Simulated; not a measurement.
Values are calculated unless marked as measured or tabulated.
Br4+, configuration [Ar] 3d10 4p1 4f2 (not the ground configuration).

Level of theory: Dirac Kohn-Sham, PBEsol, spin-unpolarised, spherical densities, point nucleus; open shells fill j = l - 1/2 first (a radial shooting solver on a logarithmic mesh with Libxc functionals).

Energy parts (eV):
part                       energy
total                  -70660.819
kinetic                 72456.062
electron-nucleus      -168618.201
Hartree                 27903.291
exchange-correlation    -2401.971

Orbitals (lengths in bohr, moments of r in powers of bohr):
orbital  occ.  eigenvalue (eV)      <r>   <1/r>
1s1/2       2        -13377.42  0.04277   35.64
2s1/2       2        -1802.935   0.1893   7.952
2p1/2       2        -1631.350   0.1628   7.922
2p3/2       4        -1583.863   0.1667   7.662
3s1/2       2        -307.9632   0.5501   2.611
3p1/2       2        -248.1826   0.5546   2.497
3p3/2       4        -241.2929   0.5648   2.435
3d3/2       4        -137.2900   0.5767   2.188
3d5/2       6        -136.1778   0.5804   2.172
4p1/2       1         -61.8048    1.597  0.8351
4p3/2       0         -60.8522    1.619  0.8216
4f5/2       2         -21.3991    2.947  0.3924
4f7/2       0         -21.3968    2.947  0.3923

The highest occupied level is 4f5/2 at -21.399 eV. The configuration is held as typed, so some empty levels lie below it. The density falls to 0.001 e/bohr^3 at r = 4.41 bohr. Summed over all electrons, <r^2> = 29.87 bohr^2, which gives a Langevin (diamagnetic) susceptibility term of -23.7 x 10^-6 cm^3/mol.

The calculation behind this took 0.16 s of wall time on one thread of Arm Neoverse N1. The host was shared, so the time is rough.
